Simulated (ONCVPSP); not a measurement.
# Pseudopotential generation for lawrencium: ONCV, PBE, scalar-relativistic.

Lr, optimised norm-conserving Vanderbilt (ONCV), made with ONCVPSP 4.0.1 (PBE, scalar-relativistic). Core [Xe] 4f14 5d10, reference 5f14 6s2 6p6 7s1 7p2. Waves: 6s+7s: rc 2.00 bohr, ncon 4, nbas 8, qcut 6.1 1/bohr, 2 projectors; 6p+7p: rc 2.90 bohr, ncon 3, nbas 7, qcut 5.7 1/bohr, 2 projectors; d scattering state at 0.05 Ha: rc 3.05 bohr, ncon 5, nbas 8, qcut 2.9 1/bohr, 1 projector; 5f: rc 1.30 bohr, ncon 4, nbas 9, qcut 12.8 1/bohr, 2 projectors, debl 3.8 Ha. Local part: polynomial inside 1.05 bohr (lpopt 5, dvloc0 1 Ha). Core correction: none.

In the d channel the program set the typed energies aside and used -0.156 Ha.

All-electron outer shells of the reference configuration (PBE, scalar-relativistic, ld1.x):

```
shell  level (eV)  outermost node (bohr)  outermost maximum (bohr)
   5d     -162.48                   0.36                      0.64
   6s      -75.59                   0.62                      1.07
   6p      -34.20                   0.72                      1.32
   5f      -16.20                   0.35                      0.76
   7s       -7.61                   1.39                      2.76
   7p       -2.57                   1.83                      4.12
```

Calculated quality:

```
Cutoffs needed           : 68 Ha and 75 Ha (the cutoffs (Ha) at which the residual kinetic energy of the hardest occupied pseudo-wave falls to 1 and 0.1 mHa per electron)
Ghost test               : ghosts flagged at negative energy: s at -179.3 eV, p at -18.3 eV; GHOST(+) flagged for d at 33.4 eV; a true bound ghost makes a file unfit for plane-wave use
Largest excitation error : -8.9 meV (all-electron minus pseudo) for 5f14 6s2 6p6 7s1 7p0, out of 4 test configurations
```

Generation and tests took about 8.9 s on one core of a shared server CPU.
